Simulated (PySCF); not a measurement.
B3LYP has the VWN-RPA correlation part, as in Gaussian. 

Calculation: B3LYP-D3(BJ)/def2-TZVP in PySCF.

```python
import json, numpy as np
from pyscf import gto, dft
from fastk import lowrank_exchange
atoms = """
N     -1.942203     0.030875     0.192360
B     -0.600737     0.163136     0.538924
C      0.555812    -0.330426    -0.412914
N      1.753425     0.518076    -0.310185
H     -2.697652     0.298306     0.800722
H     -2.251876    -0.336516    -0.693462
H     -0.344956     0.631454     1.612212
H      0.749050    -1.390283    -0.161757
H      0.223284    -0.332436    -1.457043
H      2.549591     0.092957    -0.770070
H      2.006262     0.654853     0.661214
"""
def scf(charge, spin, dm0=None):
    mol = gto.M(atom=atoms, basis='def2-tzvp', ecp={}, charge=charge, spin=spin, verbose=4, max_memory=5040)
    mf = dft.KS(mol, xc='b3lyp').density_fit(auxbasis="def2-universal-jkfit")
    mf.disp = 'd3bj'
    mf.grids.level = 3
    mf.conv_tol = 1e-8
    mf.max_cycle = 60
    mf.kernel(dm0)
    if not mf.converged:
        mf = mf.newton().run(mf.mo_coeff, mf.mo_occ).undo_soscf()
    return mf
mf = scf(0, 0)
lowrank_exchange(mf)  # same exchange matrices as the stock routine, built faster for response steps
e, occ = np.ravel(mf.mo_energy), np.ravel(mf.mo_occ)
ev = 27.211386245988
occupied, empty = np.sort(e[occ > 0]) * ev, np.sort(e[occ == 0]) * ev
print("highest occupied levels (eV):", np.round(occupied[-6:], 3))
print("lowest empty levels (eV):", np.round(empty[:6], 3))
res = dict(converged=bool(mf.converged), energy=mf.e_tot, dispersion=float(mf.get_dispersion()) if mf.do_disp() else 0.0, nlc=bool(mf.do_nlc()), nao=mf.mol.nao, cycles=mf.cycles,
           occupied=occupied[-8:].tolist(), empty=empty[:8].tolist(), dipole=mf.dip_moment().tolist(), s2=float(mf.spin_square()[0]),
           mulliken=mf.mulliken_pop(verbose=3)[1].tolist(), meta_lowdin=mf.mulliken_meta(verbose=3)[1].tolist())
mf.grids = dft.gen_grid.Grids(mf.mol).set(level=1).build()  # coarser grid for the response steps
for singlet, n in ((True, 6), (False, 3)):
    td = mf.TDA(); td.singlet = singlet; td.nstates = n; td.conv_tol = 1e-4; td.kernel(); td.analyze(verbose=3)
    res["singlets" if singlet else "triplets"] = dict(e=(td.e * ev).tolist(), converged=np.ravel(td.converged).tolist(), f=td.oscillator_strength().tolist() if singlet else None)
dm = mf.make_rdm1()
res["vertical"] = []
for charge, spin in [(1, 1)]:
    ion = scf(charge, spin, np.array([dm / 2, dm / 2]) if dm.ndim == 2 else dm.sum(0))
    res["vertical"].append(dict(charge=charge, spin=spin, energy=ion.e_tot, converged=bool(ion.converged), s2=float(ion.spin_square()[0]), homo=float(np.ravel(ion.mo_energy)[np.ravel(ion.mo_occ) > 0].max() * ev)))
json.dump(res, open("result.json", "w"))
```

Output (fastk is a local helper that only speeds up exchange builds; the second block of atomic charges is the meta-Löwdin one):

```
nuclear repulsion = 113.36433809619
number of shells = 72
number of NR pGTOs = 240
number of NR cGTOs = 166
basis = def2-tzvp
ecp = {}

******** <class 'pyscf.df.df_jk.DFRKS'> ********
method = DFRKS
initial guess = minao
damping factor = 0
level_shift factor = 0
DIIS = <class 'pyscf.scf.diis.CDIIS'>
diis_start_cycle = 1
diis_space = 8
diis_damp = 0
SCF conv_tol = 1e-08
SCF conv_tol_grad = None
SCF max_cycles = 60
direct_scf = False
XC library pyscf.dft.libxc version 7.1.2
    S. Lehtola, C. Steigemann, M. J. T. Oliveira, and M. A. L. Marques,  SoftwareX 7, 1–5 (2018)
XC functionals = b3lyp
    P. J. Stephens, F. J. Devlin, C. F. Chabalowski, and M. J. Frisch,  J. Phys. Chem. 98, 11623 (1994)
radial grids:
    Treutler-Ahlrichs [JCP 102, 346 (1995); DOI:10.1063/1.469408] (M4) radial grids

becke partition: Becke, JCP 88, 2547 (1988); DOI:10.1063/1.454033
grids dens level: 3
symmetrized grids: False
small_rho_cutoff = 0
Initial guess from minao.
tot grids = 124624
******** <class 'pyscf.df.df.DF'> ********
auxbasis = def2-universal-jkfit
Calc dispersion correction with DFTD3.
Parameters: xc=b3lyp, version=d3bj, atm=False
init E= -176.958782186651
  HOMO = -0.29547335440691  LUMO = -0.0656315026921757  gap/eV = 6.25432
cycle= 1 E= -176.730175900723  delta_E= 0.229  |g|= 0.538  |ddm|= 2.22
  HOMO = -0.136670215624305  LUMO = 0.0406283766293978  gap/eV = 4.82454
cycle= 2 E= -176.676756092752  delta_E= 0.0534  |g|= 0.742  |ddm|= 1.12
  HOMO = -0.230016964956455  LUMO = 0.0149217945310164  gap/eV = 6.66512
cycle= 3 E= -176.799102468651  delta_E= -0.122  |g|= 0.0623  |ddm|= 0.686
  HOMO = -0.229351987483545  LUMO = 0.00980966792956117  gap/eV = 6.50792
cycle= 4 E= -176.799798835195  delta_E= -0.000696  |g|= 0.0307  |ddm|= 0.0671
  HOMO = -0.229507150510926  LUMO = 0.0122438662940556  gap/eV = 6.57838
cycle= 5 E= -176.800018568308  delta_E= -0.00022  |g|= 0.00627  |ddm|= 0.0235
  HOMO = -0.230038531988251  LUMO = 0.0123379613316578  gap/eV = 6.59540
cycle= 6 E= -176.800026475766  delta_E= -7.91e-06  |g|= 0.00215  |ddm|= 0.00513
  HOMO = -0.229801720418587  LUMO = 0.0121972729036848  gap/eV = 6.58513
cycle= 7 E= -176.80002749878  delta_E= -1.02e-06  |g|= 0.000522  |ddm|= 0.00172
  HOMO = -0.229860253790088  LUMO = 0.0121920811135403  gap/eV = 6.58658
cycle= 8 E= -176.800027546491  delta_E= -4.77e-08  |g|= 0.00018  |ddm|= 0.000417
  HOMO = -0.229851871509519  LUMO = 0.0121993071809278  gap/eV = 6.58655
cycle= 9 E= -176.800027553433  delta_E= -6.94e-09  |g|= 2.17e-05  |ddm|= 0.000109
  HOMO = -0.229852924054795  LUMO = 0.012198282895419  gap/eV = 6.58655
Extra cycle  E= -176.800027553402  delta_E= 3.12e-11  |g|= 2.61e-05  |ddm|= 3.63e-05
converged SCF energy = -176.800027553402
highest occupied levels (eV): [-11.817 -10.657 -10.028  -8.389  -8.178  -6.255]
lowest empty levels (eV): [0.332 0.679 1.117 1.629 2.432 2.843]
Calc dispersion correction with DFTD3.
Parameters: xc=b3lyp, version=d3bj, atm=False
Dipole moment(X, Y, Z, Debye): -1.27401, -1.37833, -0.01920
 ** Mulliken atomic charges  **
charge of    0N =     -0.43773
charge of    1B =      0.09381
charge of    2C =     -0.12343
charge of    3N =     -0.50526
charge of    4H =      0.23014
charge of    5H =      0.22021
charge of    6H =     -0.04230
charge of    7H =      0.08391
charge of    8H =      0.07926
charge of    9H =      0.19547
charge of   10H =      0.20591
 ** Mulliken atomic charges  **
charge of    0N =     -0.42998
charge of    1B =      0.08673
charge of    2C =     -0.20964
charge of    3N =     -0.51680
charge of    4H =      0.24144
charge of    5H =      0.23324
charge of    6H =     -0.01773
charge of    7H =      0.09052
charge of    8H =      0.10112
charge of    9H =      0.21028
charge of   10H =      0.21083
tot grids = 37904

******** <class 'pyscf.tdscf.rks.TDA'> for <class 'pyscf.df.df_jk.DFRKS'> ********
nstates = 6 singlet
deg_eia_thresh = 1.000e-03
wfnsym = None
conv_tol = 0.0001
eigh lindep = 1e-12
eigh level_shift = 0
eigh max_cycle = 100

Excitation energies (eV)
[5.54407474 6.17634221 6.22948708 7.03552316 7.29475318 7.64368091]

** Singlet excitation energies and oscillator strengths **
Excited State   1:      5.54407 eV    223.63 nm  f=0.0014
Excited State   2:      6.17634 eV    200.74 nm  f=0.0035
Excited State   3:      6.22949 eV    199.03 nm  f=0.0069
Excited State   4:      7.03552 eV    176.23 nm  f=0.0055
Excited State   5:      7.29475 eV    169.96 nm  f=0.0018
Excited State   6:      7.64368 eV    162.20 nm  f=0.0364

******** <class 'pyscf.tdscf.rks.TDA'> for <class 'pyscf.df.df_jk.DFRKS'> ********
nstates = 3 triplet
deg_eia_thresh = 1.000e-03
wfnsym = None
conv_tol = 0.0001
eigh lindep = 1e-12
eigh level_shift = 0
eigh max_cycle = 100

Excitation energies (eV)
[5.2934631  5.93160409 6.10282111]

** Triplet excitation energies and oscillator strengths **
Excited State   1:      5.29346 eV    234.22 nm  f=0.0000
Excited State   2:      5.93160 eV    209.02 nm  f=0.0000
Excited State   3:      6.10282 eV    203.16 nm  f=0.0000

nuclear repulsion = 113.36433809619
number of shells = 72
number of NR pGTOs = 240
number of NR cGTOs = 166
basis = def2-tzvp
ecp = {}

******** <class 'pyscf.df.df_jk.DFUKS'> ********
method = DFUKS
initial guess = minao
damping factor = 0
level_shift factor = 0
DIIS = <class 'pyscf.scf.diis.CDIIS'>
diis_start_cycle = 1
diis_space = 8
diis_damp = 0
SCF conv_tol = 1e-08
SCF conv_tol_grad = None
SCF max_cycles = 60
direct_scf = False
number electrons alpha = 16  beta = 15
XC library pyscf.dft.libxc version 7.1.2
    S. Lehtola, C. Steigemann, M. J. T. Oliveira, and M. A. L. Marques,  SoftwareX 7, 1–5 (2018)
XC functionals = b3lyp
    P. J. Stephens, F. J. Devlin, C. F. Chabalowski, and M. J. Frisch,  J. Phys. Chem. 98, 11623 (1994)
radial grids:
    Treutler-Ahlrichs [JCP 102, 346 (1995); DOI:10.1063/1.469408] (M4) radial grids

becke partition: Becke, JCP 88, 2547 (1988); DOI:10.1063/1.454033
grids dens level: 3
symmetrized grids: False
small_rho_cutoff = 0
tot grids = 124624
******** <class 'pyscf.df.df.DF'> ********
auxbasis = def2-universal-jkfit
Calc dispersion correction with DFTD3.
Parameters: xc=b3lyp, version=d3bj, atm=False
init E= -176.800027553402
  alpha nocc = 16  HOMO = -0.229851569169917  LUMO = 0.0121990074981305
  beta  nocc = 15  HOMO = -0.300538163614766  LUMO = -0.22985156916992

WARN: HOMO -0.229851569169917 >= LUMO -0.22985156916992

cycle= 1 E= -176.389022694968  delta_E= 0.411  |g|= 0.373  |ddm|= 0.575
  alpha nocc = 16  HOMO = -0.463511578545662  LUMO = -0.233017367863392
  beta  nocc = 15  HOMO = -0.529351952987337  LUMO = -0.460912872659186
  HOMO = -0.463511578546  LUMO = -0.460912872659  gap/eV = 0.07071
cycle= 2 E= -175.93862670526  delta_E= 0.45  |g|= 0.999  |ddm|= 0.883
  alpha nocc = 16  HOMO = -0.539151123061419  LUMO = -0.210200816491286
  beta  nocc = 15  HOMO = -0.522990313528863  LUMO = -0.457085705116519
  HOMO = -0.522990313529  LUMO = -0.457085705117  gap/eV = 1.79336
cycle= 3 E= -176.440666806745  delta_E= -0.502  |g|= 0.246  |ddm|= 0.723
  alpha nocc = 16  HOMO = -0.502912276249409  LUMO = -0.190341737886598
  beta  nocc = 15  HOMO = -0.475442617044326  LUMO = -0.438943713722141
  HOMO = -0.475442617044  LUMO = -0.438943713722  gap/eV = 0.99319
cycle= 4 E= -176.468971451452  delta_E= -0.0283  |g|= 0.0344  |ddm|= 0.156
  alpha nocc = 16  HOMO = -0.492306968202204  LUMO = -0.183104462164923
  beta  nocc = 15  HOMO = -0.476720905254931  LUMO = -0.426624649738786
  HOMO = -0.476720905255  LUMO = -0.426624649739  gap/eV = 1.36319
cycle= 5 E= -176.469363410029  delta_E= -0.000392  |g|= 0.0246  |ddm|= 0.0506
  alpha nocc = 16  HOMO = -0.495659748409068  LUMO = -0.186809769406322
  beta  nocc = 15  HOMO = -0.480462742837474  LUMO = -0.426274021070139
  HOMO = -0.480462742837  LUMO = -0.42627402107  gap/eV = 1.47455
cycle= 6 E= -176.46969958274  delta_E= -0.000336  |g|= 0.0058  |ddm|= 0.0212
  alpha nocc = 16  HOMO = -0.497137559027754  LUMO = -0.186909623594305
  beta  nocc = 15  HOMO = -0.481481894726004  LUMO = -0.425739814483924
  HOMO = -0.481481894726  LUMO = -0.425739814484  gap/eV = 1.51682
cycle= 7 E= -176.469720207899  delta_E= -2.06e-05  |g|= 0.00278  |ddm|= 0.00673
  alpha nocc = 16  HOMO = -0.496979562931232  LUMO = -0.186913916152863
  beta  nocc = 15  HOMO = -0.481393995540691  LUMO = -0.425781479724581
  HOMO = -0.481393995541  LUMO = -0.425781479725  gap/eV = 1.51329
cycle= 8 E= -176.469724793332  delta_E= -4.59e-06  |g|= 0.00111  |ddm|= 0.0023
  alpha nocc = 16  HOMO = -0.496695852788198  LUMO = -0.186928878429772
  beta  nocc = 15  HOMO = -0.481223683639588  LUMO = -0.425765677090171
  HOMO = -0.48122368364  LUMO = -0.42576567709  gap/eV = 1.50909
cycle= 9 E= -176.469725788086  delta_E= -9.95e-07  |g|= 0.000232  |ddm|= 0.00128
  alpha nocc = 16  HOMO = -0.496699282945729  LUMO = -0.186943690910411
  beta  nocc = 15  HOMO = -0.481235070353657  LUMO = -0.425761200307916
  HOMO = -0.481235070354  LUMO = -0.425761200308  gap/eV = 1.50952
cycle= 10 E= -176.469725904423  delta_E= -1.16e-07  |g|= 8.18e-05  |ddm|= 0.000672
  alpha nocc = 16  HOMO = -0.496695579897006  LUMO = -0.186950498647382
  beta  nocc = 15  HOMO = -0.481244245277775  LUMO = -0.425769465069211
  HOMO = -0.481244245278  LUMO = -0.425769465069  gap/eV = 1.50955
cycle= 11 E= -176.469725920138  delta_E= -1.57e-08  |g|= 4.99e-05  |ddm|= 0.000212
  alpha nocc = 16  HOMO = -0.496678517431706  LUMO = -0.186951529182966
  beta  nocc = 15  HOMO = -0.481243767809106  LUMO = -0.425770938967528
  HOMO = -0.481243767809  LUMO = -0.425770938968  gap/eV = 1.50949
cycle= 12 E= -176.469725926119  delta_E= -5.98e-09  |g|= 2.37e-05  |ddm|= 0.000149
  alpha nocc = 16  HOMO = -0.496664379635295  LUMO = -0.186951783377072
  beta  nocc = 15  HOMO = -0.481239838236787  LUMO = -0.425775481654142
  HOMO = -0.481239838237  LUMO = -0.425775481654  gap/eV = 1.50926
Extra cycle  E= -176.469725925907  delta_E= 2.12e-10  |g|= 4.66e-05  |ddm|= 5.5e-05
converged SCF energy = -176.469725925907  <S^2> = 0.75559978  2S+1 = 2.005592
```

Cost: very roughly 100 core-seconds.
